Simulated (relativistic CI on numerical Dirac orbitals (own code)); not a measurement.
# Calculated levels, Fl⁸⁸⁺

Method of calculation: Dirac-Coulomb-Breit CI, orbitals from a KLI potential per configuration, QED by a radiative potential, unscaled Slater integrals (own radial code, finite nucleus).

Configuration list (outside the closed core [Ne]): 3s2.3p6.3d8, 3s2.3p5.3d9, 3s2.3p4.3d10, 3s.3p6.3d9, 3p6.3d10, 3s2.3p6.3d7.4s, 3s.3p5.3d10, 3s2.3p6.3d7.4p, 3s2.3p6.3d7.4d, 3s2.3p4.3d9.4s, 3s2.3p5.3d8.4s, 3s2.3p6.3d7.4f, 3s2.3p6.3d6.4s2, 3s2.3p4.3d9.4p, 3s2.3p6.3d6.4s.4p, 3s2.3p5.3d8.4p. Levels of other configurations are missing.

The lowest level is 3s2.3p6.3d8 3F_4, with 82 % of that term; Hund's rules for 3s2.3p6.3d8 give 3F with J = 4, in agreement.

| No. | Configuration | Term | J | E (10³ cm⁻¹) | % | jj configuration (%) |
| --- | --- | --- | --- | --- | --- | --- |
| 1 | 3s2.3p6.3d8 | 3F | 4 | 0.0 | 82 | 3d5/2^4 (100) |
| 2 | 3s2.3p6.3d8 | 1D | 2 | 138.1 | 48 | 3d5/2^4 (100) |
| 3 | 3s2.3p6.3d8 | 1S | 0 | 450.8 | 57 | 3d5/2^4 (100) |
| 4 | 3s2.3p6.3d8 | 3F | 3 | 4181.9 | 100 | 3d3/2^3 3d5/2^5 (100) |
| 5 | 3s2.3p6.3d8 | 3P | 2 | 4322.1 | 51 | 3d3/2^3 3d5/2^5 (100) |
| 6 | 3s2.3p6.3d8 | 1G | 4 | 4366.1 | 82 | 3d3/2^3 3d5/2^5 (100) |
| 7 | 3s2.3p6.3d8 | 3P | 1 | 4414.4 | 100 | 3d3/2^3 3d5/2^5 (100) |
| 8 | 3s2.3p6.3d8 | 3F | 2 | 8465.3 | 66 | 3d3/2^2 3d5/2^6 (100) |
| 9 | 3s2.3p6.3d8 | 3P | 0 | 8825.3 | 57 | 3d3/2^2 3d5/2^6 (100) |
| 10 | 3s2.3p5.3d9 | 3F° | 4 | 9475.9 | 100 | 3p3/2^3 3d5/2^5 (100) |
| 11 | 3s2.3p5.3d9 | 1D° | 2 | 9624.2 | 48 | 3p3/2^3 3d5/2^5 (100) |
| 12 | 3s2.3p5.3d9 | 3D° | 3 | 9848.6 | 73 | 3p3/2^3 3d5/2^5 (100) |
| 13 | 3s2.3p5.3d9 | 1P° | 1 | 10014.3 | 59 | 3p3/2^3 3d5/2^5 (100) |
| 14 | 3s2.3p5.3d9 | 3D° | 2 | 13865.0 | 54 | 3p3/2^3 3d3/2^3 3d5/2^6 (100) |
| 15 | 3s2.3p5.3d9 | 3F° | 3 | 13988.3 | 54 | 3p3/2^3 3d3/2^3 3d5/2^6 (100) |
| 16 | 3s2.3p5.3d9 | 3P° | 0 | 13995.2 | 100 | 3p3/2^3 3d3/2^3 3d5/2^6 (100) |
| 17 | 3s2.3p5.3d9 | 3P° | 1 | 13996.2 | 52 | 3p3/2^3 3d3/2^3 3d5/2^6 (100) |
| 18 | 3s2.3p4.3d10 | 3P | 2 | 19426.5 | 67 | 3p3/2^2 (100) |
| 19 | 3s2.3p4.3d10 | 1S | 0 | 19728.0 | 66 | 3p3/2^2 (100) |
| 20 | 3d7(4F).4s | 5F | 5 | 33835.9 | 51 | 3d5/2^3 4s (100) |
| 21 | 3d7(4F).4s | 3F | 4 | 33894.8 | 41 | 3d5/2^3 4s (100) |
| 22 | 3d7(2P).4s | 3P | 2 | 34059.6 | 50 | 3d5/2^3 4s (100) |
| 23 | 3d7(2P).4s | 1P | 1 | 34083.1 | 32 | 3d5/2^3 4s (100) |
| 24 | 3d7(2D).4s | 3D | 3 | 34172.5 | 54 | 3d5/2^3 4s (100) |
| 25 | 3d7(2D).4s | 1D | 2 | 34207.9 | 32 | 3d5/2^3 4s (100) |
| 26 | 3s2.3p5.3d9 | 3P° | 2 | 34498.8 | 48 | 3p1/2 3p3/2^4 3d5/2^5 (100) |
| 27 | 3s2.3p5.3d9 | 3F° | 3 | 34573.4 | 43 | 3p1/2 3p3/2^4 3d5/2^5 (100) |
| 28 | 3d7(2G).4p | 3F° | 4 | 35456.9 | 34 | 3d5/2^3 4p1/2 (100) |
| 29 | 3d7(4F).4p | 3G° | 5 | 35476.2 | 36 | 3d5/2^3 4p1/2 (100) |
| 30 | 3d7(2P).4p | 3P° | 1 | 35668.8 | 30 | 3d5/2^3 4p1/2 (100) |
| 31 | 3d7(2P).4p | 3D° | 2 | 35676.5 | 29 | 3d5/2^3 4p1/2 (100) |
| 32 | 3d7(2D).4p | 3P° | 2 | 35786.3 | 29 | 3d5/2^3 4p1/2 (100) |
| 33 | 3d7(2D).4p | 3F° | 3 | 35797.8 | 27 | 3d5/2^3 4p1/2 (100) |
| 34 | 3d7(4F).4s | 5F | 4 | 38054.5 | 72 | 3d3/2^3 3d5/2^4 4s (100) |
| 35 | 3d7(4F).4s | 3F | 3 | 38093.9 | 45 | 3d3/2^3 3d5/2^4 4s (100) |
| 36 | 3d7(4F).4s | 5F | 5 | 38118.5 | 41 | 3d3/2^3 3d5/2^4 4s (100) |
| 37 | 3d7(4F).4s | 3F | 4 | 38161.8 | 41 | 3d3/2^3 3d5/2^4 4s (100) |
| 38 | 3d7(2H).4s | 3H | 6 | 38223.7 | 100 | 3d3/2^3 3d5/2^4 4s (100) |
| 39 | 3d7(4P).4s | 5P | 2 | 38226.4 | 34 | 3d3/2^3 3d5/2^4 4s (100) |
| 40 | 3d7(4P).4s | 5P | 1 | 38227.9 | 27 | 3d3/2^3 3d5/2^4 4s (100) |
| 41 | 3s.3p6.3d9 | 3D | 3 | 38231.6 | 100 | 3s 3d5/2^5 (100) |
| 42 | 3d7(4P).4s | 5P | 3 | 38241.3 | 51 | 3d3/2^3 3d5/2^4 4s (100) |
| 43 | 3d7(2H).4s | 1H | 5 | 38261.7 | 60 | 3d3/2^3 3d5/2^4 4s (100) |
| 44 | 3d7(4P).4s | 3P | 1 | 38273.2 | 49 | 3d3/2^3 3d5/2^4 4s (100) |
| 45 | 3d7(2P).4s | 3P | 0 | 38295.0 | 100 | 3d3/2^3 3d5/2^4 4s (100) |
| 46 | 3d7(4P).4s | 3P | 2 | 38298.5 | 42 | 3d3/2^3 3d5/2^4 4s (100) |
| 47 | 3d7(2F).4s | 3F | 4 | 38374.3 | 66 | 3d3/2^3 3d5/2^4 4s (100) |
| 48 | 3d7(2F).4s | 3F | 3 | 38389.6 | 50 | 3d3/2^3 3d5/2^4 4s (100) |
| 49 | 3s.3p6.3d9 | 1D | 2 | 38426.9 | 55 | 3s 3d5/2^5 (98) |
| 50 | 3d7(2F).4s | 1F | 3 | 38433.7 | 43 | 3d3/2^3 3d5/2^4 4s (100) |
| 51 | 3s2.3p5.3d9 | 3F° | 2 | 38434.8 | 74 | 3p1/2 3p3/2^4 3d3/2^3 3d5/2^6 (100) |
| 52 | 3d7(2F).4s | 3F | 2 | 38443.4 | 56 | 3d3/2^3 3d5/2^4 4s (98) |
| 53 | 3d7(2D).4s | 3D | 1 | 38713.0 | 88 | 3d3/2^3 3d5/2^4 4s (100) |
| 54 | 3d7(2D).4s | 3D | 2 | 38726.1 | 53 | 3d3/2^3 3d5/2^4 4s (100) |
| 55 | 3s2.3p5.3d9 | 3D° | 1 | 38959.3 | 49 | 3p1/2 3p3/2^4 3d3/2^3 3d5/2^6 (100) |
| 56 | 3d7(4F).4p | 5G° | 4 | 39678.2 | 34 | 3d3/2^3 3d5/2^4 4p1/2 (100) |
| 57 | 3d7(4F).4p | 5F° | 3 | 39682.5 | 29 | 3d3/2^3 3d5/2^4 4p1/2 (100) |
| 58 | 3d7(2H).4p | 3I° | 5 | 39741.5 | 28 | 3d3/2^3 3d5/2^4 4p1/2 (100) |
| 59 | 3d7(4F).4p | 3F° | 4 | 39769.8 | 24 | 3d3/2^3 3d5/2^4 4p1/2 (100) |
| 60 | 3d7(2D).4p | 3F° | 2 | 39834.6 | 30 | 3d3/2^3 3d5/2^4 4p1/2 (100) |
| 61 | 3d7(2D).4p | 3D° | 1 | 39836.0 | 38 | 3d3/2^3 3d5/2^4 4p1/2 (100) |
| 62 | 3d7(2H).4p | 3I° | 6 | 39838.8 | 39 | 3d3/2^3 3d5/2^4 4p1/2 (100) |
| 63 | 3s2.3p6.3d7.4p | 3D° | 2 | 39848.9 | 20 | 3d3/2^3 3d5/2^4 4p1/2 (100) |
| 64 | 3d7(2P).4p | 3P° | 0 | 39856.0 | 43 | 3d3/2^3 3d5/2^4 4p1/2 (100) |
| 65 | 3d7(2H).4p | 3G° | 5 | 39881.9 | 60 | 3d3/2^3 3d5/2^4 4p1/2 (100) |
| 66 | 3d7(4P).4p | 3D° | 3 | 39906.6 | 32 | 3d3/2^3 3d5/2^4 4p1/2 (100) |
| 67 | 3d7(2P).4p | 3D° | 1 | 39916.7 | 35 | 3d3/2^3 3d5/2^4 4p1/2 (100) |
| 68 | 3d7(2F).4p | 3G° | 4 | 39986.3 | 31 | 3d3/2^3 3d5/2^4 4p1/2 (100) |
| 69 | 3d7(2F).4p | 3F° | 3 | 39999.8 | 33 | 3d3/2^3 3d5/2^4 4p1/2 (100) |
| 70 | 3d7(2F).4p | 1F° | 3 | 40057.2 | 29 | 3d3/2^3 3d5/2^4 4p1/2 (100) |

Energies count from the lowest computed level; ° marks odd parity. Percentages are summed over parent terms; the parents shown are those of the largest component, closed shells are left out there. Filled j subshells are mostly left out of the jj labels.

The mean weight of the leading LS term, summed over parents, in these 70 levels is 52 %, and that of the leading jj configuration (from the same eigenvectors) 100 %, so jj coupling describes them better and the LS labels are nominal.

At this charge energies of transitions that change n are usually good to better than 1 %, and those within a shell (Δn = 0) to a few per cent.

LS names give the leading component of a level, which can be under half, so a name can repeat, a term be missing and a line seem to break the LS rules.

Run time: the run behind this took 1.6 s (wall time) on one thread (processor not recorded).
